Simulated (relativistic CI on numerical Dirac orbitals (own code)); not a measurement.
**Inner-shell lines of Ac⁷²⁺**

These numbers are calculated, not measured: Dirac-Coulomb-Breit CI, KLI orbitals optimised for each configuration, a model potential for QED, unscaled Slater integrals (own radial code, finite nucleus).

CI space (outside the closed core 2s2 2p6): 1s²3s²3p⁵, 1s3s²3p⁶, 1s3s²3p⁵4p, 1s3s3p⁶4p, 1s²3s3p⁶. Levels of other configurations are missing.

The table holds the strongest lines. The upper levels have an inner-shell vacancy. Auger decay, open to those above the ionisation limit, is not computed, and radiative decays to configurations outside the model are missing too. Absolute energies can be off by a few tenths of a per cent, so close lines can change order. LS names give the leading component, which can be well under half, for lower levels too. Brackets number the levels in order of energy.

| λ (Å) | Upper | Lower | A (s⁻¹) | gA (s⁻¹) |
| --- | --- | --- | --- | --- |
| 0.120386 | 1s3s²3p⁶ ²S1/2 [4] | 1s²3s²3p⁵ ²P°1/2 [2] | 7.62e+15 | 1.52e+16 |
| 0.119384 | 1s3s²3p⁶ ²S1/2 [4] | 1s²3s²3p⁵ ²P°3/2 [1] | 1.54e+16 | 3.08e+16 |
| 0.115106 | 1s3s²3p⁵4p ²D5/2 [5] | 1s²3s²3p⁵ ²P°3/2 [1] | 1.79e+15 | 1.08e+16 |
| 0.115106 | 1s3s3p⁶4p ⁴P°3/2 [19] | 1s²3s3p⁶ ²S1/2 [3] | 1.80e+15 | 7.20e+15 |
| 0.115104 | 1s3s²3p⁵4p ⁴P3/2 [6] | 1s²3s²3p⁵ ²P°3/2 [1] | 1.06e+15 | 4.23e+15 |
| 0.115091 | 1s3s²3p⁵4p ²P1/2 [7] | 1s²3s²3p⁵ ²P°3/2 [1] | 1.88e+15 | 3.75e+15 |
| 0.115086 | 1s3s²3p⁵4p ²D3/2 [8] | 1s²3s²3p⁵ ²P°3/2 [1] | 6.82e+14 | 2.73e+15 |
| 0.115067 | 1s3s²3p⁵4p ²D3/2 [16] | 1s²3s²3p⁵ ²P°1/2 [2] | 1.79e+15 | 7.16e+15 |
| 0.115031 | 1s3s²3p⁵4p ⁴P1/2 [18] | 1s²3s²3p⁵ ²P°1/2 [2] | 1.79e+15 | 3.58e+15 |
| 0.114734 | 1s3s²3p⁵4p ²P3/2 [10] | 1s²3s²3p⁵ ²P°3/2 [1] | 1.83e+15 | 7.32e+15 |
| 0.114729 | 1s3s3p⁶4p ²P°3/2 [27] | 1s²3s3p⁶ ²S1/2 [3] | 2.50e+15 | 1.00e+16 |
| 0.114728 | 1s3s²3p⁵4p ⁴P5/2 [11] | 1s²3s²3p⁵ ²P°3/2 [1] | 1.58e+15 | 9.45e+15 |
| 0.114725 | 1s3s3p⁶4p ²P°1/2 [28] | 1s²3s3p⁶ ²S1/2 [3] | 4.02e+15 | 8.04e+15 |
| 0.114725 | 1s3s²3p⁵4p ²P1/2 [12] | 1s²3s²3p⁵ ²P°3/2 [1] | 3.01e+15 | 6.02e+15 |
| 0.114717 | 1s3s²3p⁵4p ²D5/2 [13] | 1s²3s²3p⁵ ²P°3/2 [1] | 2.42e+15 | 1.45e+16 |
| 0.114712 | 1s3s²3p⁵4p ²P3/2 [14] | 1s²3s²3p⁵ ²P°3/2 [1] | 2.22e+15 | 8.88e+15 |
| 0.114691 | 1s3s²3p⁵4p ²P3/2 [23] | 1s²3s²3p⁵ ²P°1/2 [2] | 1.76e+15 | 7.05e+15 |
| 0.114688 | 1s3s²3p⁵4p ²P1/2 [24] | 1s²3s²3p⁵ ²P°1/2 [2] | 4.01e+15 | 8.02e+15 |
| 0.114676 | 1s3s3p⁶4p ²P°3/2 [29] | 1s²3s3p⁶ ²S1/2 [3] | 1.52e+15 | 6.09e+15 |
| 0.114669 | 1s3s²3p⁵4p ²D3/2 [25] | 1s²3s²3p⁵ ²P°1/2 [2] | 2.24e+15 | 8.96e+15 |

Timing: the calculation behind this needed 0.25 s (wall time) on one thread (processor not recorded).
